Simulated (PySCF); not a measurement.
Job file and geometry (Å, from GFN2-xTB) of an NMR shielding run on SMILES Br[SiH2]C#CC1CCCC1, C7H11BrSi, GIAO PBE0/pcSseg-1 NMR shielding, non-relativistic, gas phase in PySCF 2.14.0, density-fitted response routines; density fitting, a coarse starting grid and PySCF grid level 2 are the driver's defaults:

```
$ OMP_NUM_THREADS=1 python probes_run.py task.json out

{"job": {"kind": "nmr", "xc": "PBE0", "basis": "pcSseg-1"}, "charge": 0, "multiplicity": 1}
Br     1.631838    -3.901407    -0.441928
Si     3.001154    -2.181819    -0.019497
C      1.923752    -0.700228     0.045862
C      1.146684     0.222020     0.071366
C      0.190196     1.306340     0.096483
C     -0.600931     1.351520    -1.218360
C     -1.621225     0.216189    -1.079317
C     -1.818064     0.002737     0.434692
C     -0.911078     1.025100     1.128167
H      3.928249    -2.143210    -1.141162
H      3.610071    -2.481563     1.268442
H      0.718302     2.244240     0.296144
H      0.038049     1.230492    -2.092512
H     -1.107510     2.315229    -1.291423
H     -1.233466    -0.694025    -1.536167
H     -2.556721     0.466757    -1.577486
H     -1.520576    -1.008801     0.710326
H     -2.857326     0.136221     0.731453
H     -1.455039     1.950798     1.323466
H     -0.511508     0.654088     2.071447
```

Problem. What does the program print?

Solution. 
```
coarse grid: 77200 points
cycle   1  E = -3135.8729699005  dE = -1.336e-01  |g| = 8.055e-01  |ddm| = 4.393e+00
cycle   2  E = -3135.8707537164  dE =  2.216e-03  |g| = 5.665e-01  |ddm| = 1.132e+00
cycle   3  E = -3135.9321086053  dE = -6.135e-02  |g| = 1.586e-01  |ddm| = 8.065e-01
cycle   4  E = -3135.9383511334  dE = -6.243e-03  |g| = 2.889e-02  |ddm| = 2.361e-01
cycle   5  E = -3135.9384379917  dE = -8.686e-05  |g| = 1.548e-02  |ddm| = 3.645e-02
cycle   6  E = -3135.9384958053  dE = -5.781e-05  |g| = 4.573e-03  |ddm| = 1.482e-02
cycle   7  E = -3135.9385005271  dE = -4.722e-06  |g| = 1.053e-03  |ddm| = 4.472e-03
final grid: 162552 points
cycle   8  E = -3135.9385306015  dE =  1.657e-07  |g| = 1.513e-03  |ddm| = 5.461e-03
cycle   9  E = -3135.9385292457  dE =  1.356e-06  |g| = 2.777e-03  |ddm| = 3.902e-03
cycle  10  E = -3135.9385311196  dE = -1.874e-06  |g| = 5.113e-04  |ddm| = 2.479e-03
cycle  11  E = -3135.9385311879  dE = -6.827e-08  |g| = 2.632e-05  |ddm| = 4.744e-04
cycle  12  E = -3135.9385311880  dE = -1.378e-10  |g| = 7.405e-06  |ddm| = 4.174e-05
converged SCF energy = -3135.9385311880

GIAO shielding tensors (ppm)
atom      isotropic    diamagn.    paramagn.     s11        s22        s33       span
  0 Br    2709.791    3126.917    -417.126   2484.895   2748.896   2895.583    410.687
  1 Si     395.968     880.455    -484.487    373.011    385.324    429.571     56.560
  2 C      103.749     262.676    -158.927     12.138     41.307    257.802    245.663
  3 C       59.598     271.372    -211.774    -50.713    -28.354    257.861    308.574
  4 C      151.939     246.102     -94.162    140.377    155.252    160.189     19.812
  5 C      149.942     248.858     -98.916    125.301    152.433    172.092     46.791
  6 C      162.403     247.559     -85.156    133.085    174.774    179.351     46.266
  7 C      162.343     247.442     -85.099    133.047    174.653    179.329     46.282
  8 C      149.913     248.437     -98.523    125.370    152.425    171.945     46.576
  9 H       26.326      27.311      -0.985     21.725     24.584     32.669     10.944
 10 H       26.326      27.475      -1.149     21.725     24.583     32.670     10.945
 11 H       28.762      29.748      -0.986     23.751     26.749     35.787     12.036
 12 H       29.706      30.447      -0.741     26.025     27.210     35.883      9.858
 13 H       30.083      31.163      -1.080     24.975     27.502     37.773     12.798
 14 H       29.551      30.922      -1.371     26.092     26.666     35.895      9.803
 15 H       29.909      29.554       0.355     24.783     27.381     37.563     12.780
 16 H       29.549      31.078      -1.529     26.094     26.660     35.893      9.799
 17 H       29.911      29.720       0.191     24.799     27.374     37.559     12.760
 18 H       30.086      31.272      -1.186     24.993     27.492     37.774     12.781
 19 H       29.709      30.657      -0.948     26.022     27.207     35.898      9.876
```

Relativistic effects, spin–orbit coupling among them, are left out; they matter for Br and for the light atoms bonded to it.

Size and cost of the density-fitted run: 239 basis functions, 66 s wall time on 1 thread of an Arm Neoverse V1, shared host; peak memory 1 GiB.
